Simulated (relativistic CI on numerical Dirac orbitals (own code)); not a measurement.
## Calculated levels, Hs52+

Calculated at this level of theory: Dirac-Coulomb-Breit CI, KLI orbitals optimised for each configuration, model QED (radiative potential, 1s self-energy scaled to tabulated hydrogen-like ionisation energies), unscaled Slater integrals (own radial code, finite nucleus).

CI space (outside the closed core [Ar] 3d10): 4s2 4p6 4d10 4f10, 4s2 4p6 4d9 4f11, 4s2 4p6 4d8 4f12, 4s2 4p6 4d10 4f9 5s, 4s2 4p5 4d10 4f11, 4s2 4p6 4d10 4f8 5s2, 4s2 4p4 4d10 4f12, 4s 4p6 4d10 4f11, 4s2 4p5 4d9 4f12, 4p6 4d10 4f12, 4s 4p6 4d9 4f12. Levels of other configurations are missing.

```tsv
No.	Configuration	Term	J	E (cm⁻¹)	%	Lifetime (s)
41	4s2 4p6 4d10 4f10	5I	5	548972	35	1.61e-06
42	4s2 4p6 4d10 4f10	3D	2	552640	38	6.02e-06
43	4s2 4p6 4d10 4f10	3P	1	558321	51	4.57e-06
44	4s2 4p6 4d10 4f10	3I	7	559139	29	1.75e-06
45	4s2 4p6 4d10 4f10	5I	4	560124	29	1.36e-06
46	4s2 4p6 4d10 4f10	3K	8	561929	38	1.78e-06
47	4s2 4p6 4d10 4f10	5F	2	567611	52	1.74e-06
48	4s2 4p6 4d10 4f10	3H	5	568933	50	1.05e-05
49	4s2 4p6 4d10 4f10	3G	3	574959	38	1.48e-06
50	4s2 4p6 4d10 4f10	5S	2	589783	31	1.69e-06
51	4s2 4p6 4d10 4f10	3M	9	591562	79	2.81e-06
52	4s2 4p6 4d10 4f10	5G	4	593727	51	1.31e-06
53	4s2 4p6 4d10 4f10	3P	1	594881	58	2.46e-06
54	4s2 4p6 4d10 4f10	3F	4	597663	26	2.66e-06
55	4s2 4p6 4d10 4f10	3H	6	604162	45	2.90e-06
56	4s2 4p6 4d10 4f10	1L	8	608556	40	4.14e-06
57	4s2 4p6 4d10 4f10	3F	2	613747	36	1.89e-06
58	4s2 4p6 4d10 4f10	5D	3	617235	35	2.58e-06
59	4s2 4p6 4d10 4f10	3K	7	620933	37	3.71e-06
60	4s2 4p6 4d10 4f10	3I	5	623554	40	2.60e-06
61	4s2 4p6 4d10 4f10	3P	0	631342	73	3.30e-06
62	4s2 4p6 4d10 4f10	3I	6	635246	42	3.24e-06
63	4s2 4p6 4d10 4f10	3H	4	652601	38	2.21e-06
64	4s2 4p6 4d10 4f10	1N	10	653918	82	6.26e-06
65	4s2 4p6 4d10 4f10	3H	5	653998	48	2.71e-06
66	4s2 4p6 4d10 4f10	5D	2	663424	52	1.43e-06
67	4s2 4p6 4d10 4f10	3F	3	670743	53	2.68e-06
68	4s2 4p6 4d10 4f10	3K	6	676896	50	1.95e-06
69	4s2 4p6 4d10 4f10	1L	8	682819	53	5.49e-06
70	4s2 4p6 4d10 4f10	3H	4	684914	40	3.26e-06
71	4s2 4p6 4d10 4f10	3G	5	702681	47	2.45e-06
72	4s2 4p6 4d10 4f10	3I	7	707105	61	3.35e-06
73	4s2 4p6 4d10 4f10	1S	0	711791	47	1.29e-06
74	4s2 4p6 4d10 4f10	1F	3	712859	48	3.12e-06
75	4s2 4p6 4d10 4f10	3I	5	729793	63	2.75e-06
76	4s2 4p6 4d10 4f10	1D	2	736096	53	3.26e-06
77	4s2 4p6 4d10 4f10	1I	6	742164	66	4.81e-06
78	4s2 4p6 4d10 4f10	3G	3	750127	57	2.19e-06
79	4s2 4p6 4d10 4f10	3F	4	756084	36	2.34e-06
80	4s2 4p6 4d10 4f10	3D	1	779485	45	1.98e-06
81	4s2 4p6 4d10 4f10	3H	5	803995	46	8.19e-07
82	4s2 4p6 4d10 4f10	3H	4	814710	57	1.65e-06
83	4s2 4p6 4d10 4f10	3F	2	818880	57	1.69e-06
84	4s2 4p6 4d10 4f10	3F	4	827924	28	1.18e-06
85	4s2 4p6 4d10 4f10	3H	6	836678	77	2.73e-06
```

Energies count from the lowest computed level; lifetimes are radiative, by E1, M1, E2, M2 decay to levels of this space only.

The mean weight of the leading LS term, summed over parents, in these 45 levels is 48 %, and that of the leading jj configuration (from the same eigenvectors) 92 %, so jj coupling describes them better and the LS labels are nominal.

At this charge energies of transitions that change n are usually good to better than 1 %, and those within a shell (Δn = 0) to a few per cent.

LS names give the leading component of a level, which can be under half, so a name can repeat, a term be missing and a line seem to break the LS rules.

Cost: the run behind this took 2.8 s of wall time on one thread (processor not recorded).
